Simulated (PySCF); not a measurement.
# Static response to an electric field

Compound: Cu(py)(SeMe), C₆H₈CuNSe (singlet state).
Cartesian coordinates in Å at the PBE0-D3(BJ)/def2-SVP level; atoms count from 1:
```
atom  x, y, z in Å
Cu1    0.085   -0.447   -1.522
N2     0.154   -0.485    0.416
C3    -0.827   -1.071    1.118
C4    -0.825   -1.117    2.507
C5     0.234   -0.530    3.195
C6     1.252    0.079    2.466
C7     1.174    0.078    1.078
H8    -1.638   -1.516    0.537
H9    -1.645   -1.607    3.034
H10    0.265   -0.548    4.287
H11    2.103    0.551    2.961
H12    1.953    0.540    0.467
Se13   0.031   -0.487   -3.770
C14   -0.509    1.374   -4.113
H15   -1.501    1.588   -3.693
H16   -0.555    1.509   -5.203
H17    0.221    2.087   -3.705
```

Level: CAM-B3LYP/def2-SVPD (PySCF), static field, nuclei fixed, core orbitals frozen in the response. The polarisability tensor in these axes (au):

```
x   116.86  11.84   4.22
y    11.84 106.99  -8.75
z     4.22  -8.75 178.83
```

Problem. What are the eigenvalues, a third of the trace, and Δα (Δα² = ½Σ(αi − αj)² over the three pairs)?

Solution. Principal values 97.96, 124.72 and 180.00 au; mean 134.23 au = 19.89 Å³ = 22.13 × 10⁻⁴⁰ C²·m²/J; Δα = 72.47 au (54 % of the mean).

Problem. What is the dipole moment, and where does it point?

Solution. (0.07, 0.74, 10.09) D, 10.12 D in size, pointing from the negative to the positive side. Measured along this direction, the outermost atoms are H16 at the negative end and H10 at the positive end.

Problem. Refractivity n − 1 of an ideal gas of it at 298.15 K and 1 atm, from the electronic α?

Solution. N = p/kT = 2.4615 × 10¹⁹ cm⁻³, so n − 1 = 2π × N × 19.89 × 10⁻²⁴ cm³ = 3076 × 10⁻⁶ at long wavelengths, for an ideal gas.

Problem. In a dilute gas of rigid molecules at 298 K, how does the orientational term μ²/3kT compare with the electronic polarisability?

Solution. In Gaussian units μ²/3kT = 829.64 Å³ against 19.89 Å³, a ratio of 41.71; the Debye molar polarisation (4π/3)N_A(α + μ²/3kT) is 2143.0 cm³/mol, leaving out the vibrational part.

Problem. Estimate the molar refractivity from the static electronic polarisability.

Solution. Lorentz–Lorenz: R = (4π/3)N_A α = 2.5225 cm³/(mol·Å³) × 19.89 Å³ = 50.2 cm³/mol, in the limit of long wavelengths.

Geometry: PBE0-D3(BJ)/def2-SVP; no solvent, vibrations or thermal averaging. The calculation is non-relativistic, for selenium too.

Time and hardware: the TDDFT CAM-B3LYP/def2-SVPD run behind this (17 atoms in its input) took 72 s (wall time) on 2 threads of AMD EPYC 9R45, with a peak memory of 1.9 GiB. The host was shared with other jobs.
